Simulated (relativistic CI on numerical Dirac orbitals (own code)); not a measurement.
Computed by Dirac equation for one electron, model QED (radiative potential, 1s self-energy scaled to tabulated hydrogen-like ionisation energies) (own radial code, finite nucleus).

CI space: 1s, 2s, 2p, 3s, 3p, 3d, 4s, 4p, 4d, 4f, 5s, 5p, 5d, 5f, 5g, 6s, 6p, 6d. Levels of other configurations are missing.

Outline of the computed level scheme of Cn CXII. Lowest level of each configuration: 1s ²S1/2 at 0 eV; 2p ²P°1/2 at 157089 eV; 2s ²S1/2 at 157477 eV; 3p ²P°1/2 at 190434 eV; 3s ²S1/2 at 190546 eV; 3d ²D3/2 at 194192 eV; 4p ²P°1/2 at 201490 eV; 4s ²S1/2 at 201535 eV; 4d ²D3/2 at 203039 eV.

Some strong electric-dipole decays among the lowest 14 levels: 2p ²P°1/2 → 1s ²S1/2 (1.0e+17 s⁻¹); 2p ²P°3/2 → 1s ²S1/2 (7.7e+16 s⁻¹); 3p ²P°3/2 → 1s ²S1/2 (2.3e+16 s⁻¹); 3p ²P°1/2 → 1s ²S1/2 (1.9e+16 s⁻¹); 3d ²D3/2 → 2p ²P°1/2 (1.1e+16 s⁻¹); 3d ²D5/2 → 2p ²P°3/2 (9.9e+15 s⁻¹); 4p ²P°3/2 → 1s ²S1/2 (9.8e+15 s⁻¹); 4p ²P°1/2 → 1s ²S1/2 (6.8e+15 s⁻¹).

Timing: a run of the calculation behind this took 0.98 s on one thread (processor not recorded).
